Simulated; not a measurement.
An input meant for Au(CO)(SeMe) (C2H3AuOSe) (charge 0, singlet; with a point charge).

```yaml
crystal:
  periodic: [true, true, true]
  atoms:
    - {symbol: Au, position_ang: [0.475295, -1.031033, 1.054075]}
    - {symbol: C, position_ang: [0.443509, -1.163911, 2.985116]}
    - {symbol: O, position_ang: [0.414032, -1.215857, 4.135051]}
    - {symbol: Se, position_ang: [0.540656, -0.906583, -1.345059]}
    - {symbol: C, position_ang: [-0.348069, 0.840835, -1.645992]}
    - {symbol: H, position_ang: [-1.382643, 0.830025, -1.258815]}
    - {symbol: H, position_ang: [-0.370033, 0.984748, -2.742616]}
    - {symbol: H, position_ang: [0.227244, 1.661776, -1.181770]}
basis:
  gaussian: {orbitals: def2-SVPD, point_charges: [{charge: -1.00, position_ang: [3.267, 0.226, -0.368]}]}
hamiltonian: {xc: {name: HSE06}, dispersion: d3bj}
scf: {omitted_lower_state_checks: [starts]}
```

```sh
$ dft run in.yaml --threads 2 --pin off --events-out ev --progress --plain --max-ram 4352MiB
```

It prints (some lines left out):

```
Error: YAML parse error: error: line 2 column 3: crystal: missing field `lattice` (a structure is typed as `lattice` and `atoms`, a molecule's as `atoms` in Å alone, or read from a run's directory, `checkpoint`)
 --> <input>:2:3
1 | crystal:
2 |   periodic: [true, true, true]
3 |   atoms:
4 |     - {symbol: Au, position_ang: [0.475295, -1.031033, 1.054075]}
```

In this input the species is marked periodic without a cell. The input was rejected before any iteration.

Timing: the calculation behind this (8 atoms in its input) lasted 0.05 s of wall time on 2 threads of Arm Neoverse V1. The host was shared, so the time is rough. The program was a development build.
